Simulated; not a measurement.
Start from `C[Si](F)(F)[SiH3]` and change one atom or group to get `C[Si](F)(F)F`.

PBE0-D4/def2-TZVP geometries, multiplicity 1.

| property | `C[Si](F)(F)[SiH3]` |
| --- | --- |
| size of the dipole moment (PBE/def2-TZVPP) / D | 1.92 |
| HOMO energy (PBE/def2-TZVPP) / eV | -7.04 |
| size of the dipole moment (B3LYP/def2-TZVPP) / D | 2.00 |
| HOMO–LUMO gap (PBE0/def2-TZVPP) / eV | 8.24 |
| LUMO energy (PBE0/def2-TZVPP) / eV | -0.04 |
| HOMO–LUMO gap (PBE/def2-TZVPP) / eV | 6.16 |

(1) Give the same properties after the change, and the shifts. (Estimate.)

## Answers

(1) The calculation gave: 
```
                                        property  `C[Si](F)(F)F`  shift
  size of the dipole moment (PBE/def2-TZVPP) / D            2.30   0.38
               HOMO energy (PBE/def2-TZVPP) / eV           -8.87  -1.83
size of the dipole moment (B3LYP/def2-TZVPP) / D            2.37   0.37
            HOMO–LUMO gap (PBE0/def2-TZVPP) / eV           11.32   3.08
              LUMO energy (PBE0/def2-TZVPP) / eV            0.89   0.93
             HOMO–LUMO gap (PBE/def2-TZVPP) / eV            8.92   2.76
```

With PBE0 the HOMO falls by 2.14 eV and the LUMO rises by 0.93 eV, so the gap widens by about 3.07 eV. PBE moves the HOMO by -1.83 eV and ωB97M-V by -2.39 eV. The zero-point energy changes by -56.4 kJ/mol with -9 modes. Dipoles are sizes alone; their direction can turn.

B3LYP here is the variant with VWN-RPA as its local correlation; programs differ in this.

Positive LUMOs are unbound, so they and the gaps depend on the basis.

Wall-clock times of runs on species here (8 to 11 atoms): PBE0-D4/def2-TZVPP single point (2 runs), 1.9 to 2.8 s each; B97M-V/def2-TZVPP single point (2 runs), 4.7 to 9 s each; wB97M-V/def2-TZVPP single point (2 runs), 6.5 to 12 s each; PBE0-D4/def2-TZVP relaxation (2 runs), 15 to 18 s each; PBE0-D4/def2-TZVP vibrational analysis (2 runs), 71 s to 2.3 min each. They ran on 2 to 4 threads of Arm Neoverse V1 (where recorded). Some hosts were shared with other jobs. The program was a development build.
